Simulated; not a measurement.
The numbers below are computed, except where a source is named.
Species: Cl2+. Configuration: [Ne] 3s2 3p3 (the NIST ground configuration). Level of theory: Dirac Kohn-Sham, PW91, spin-unpolarised, spherical densities, point nucleus; open shells fill j = l - 1/2 first (a radial shooting solver on a logarithmic mesh with Libxc functionals).

Radial electron density D(r) = 4 pi r^2 rho(r):

r (bohr)  D(r) (e/bohr)
0.00424          0.6606
0.00539           1.023
0.006798          1.545
0.008642          2.336
0.01099           3.473
0.01397           5.054
0.01775           7.156
0.02239           9.693
0.02846           12.71
0.03618           15.80
0.046             18.35
0.05848           19.63
0.07375           19.16
0.09375           17.05
0.1192            14.47
0.1515            13.26
0.1926            14.59
0.2429            17.48
0.3088            19.34
0.3925            17.49
0.499             12.19
0.6344            6.630
0.8064            3.799
1.017             3.652
1.293             3.953
1.644             3.144
2.089             1.654
2.656            0.5517
3.35             0.1206
4.258           0.01386
5.413         0.0006915

D(r) has 3 maxima, at r = 0.0618, 0.314, 1.25 bohr, and minima at 0.152, 0.909 bohr, inside which lie 2.18, 10.39 electrons.

The calculation behind this needed 0.1 s on one thread of Arm Neoverse N1. The host was shared, so the time is rough.
